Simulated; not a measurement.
Reaction (redistribution): `O=CB(F)[SiH3]` + `F[SiH2]CS` → `O=CB(F)F` + `[SiH3][SiH2]CS`

Gas-phase electronic energies from the program, PBE0-D4/def2-TZVP geometries. CCSD(T)/CBS is the MP2 limit (def2-TZVPP, def2-QZVPP) plus CCSD(T) − MP2 in def2-TZVPP, frozen cores. Functionals use def2-TZVPP. Each species was taken in one conformer, which may not be the lowest.

CCSD(T)/CBS gives -37.3 kJ/mol.

Another level gave -38.6 kJ/mol. Which?
A. HF/def2-TZVPP
B. PBE0-D4/def2-TZVPP
C. ωB97X-V/def2-TZVPP
D. r2SCAN/def2-TZVPP

C. ωB97X-V -38.6, PBE0-D4 -50.8, r2SCAN -45.3, HF/def2-TZVPP -34.2 kJ/mol.

Largest T1 diagnostic among the species: 0.015.

In def2-TZVPP, CCSD(T) changes the Hartree–Fock value by −8.3 kJ/mol (the triples alone add −1.6 kJ/mol) and MP2 changes it by −7.2 kJ/mol.

CCSD(T)/CBS has its own doubt, a few kJ/mol and more with outer-core shells, so smaller differences from it don't rank the levels.

Wall-clock times of runs on species here: PBE0-D4/def2-TZVP vibrational analysis (3 runs), 29 s to 3.7 min each. They ran on 2 threads of various AMD EPYC and Intel Xeon processors. Shared hosts; development build.
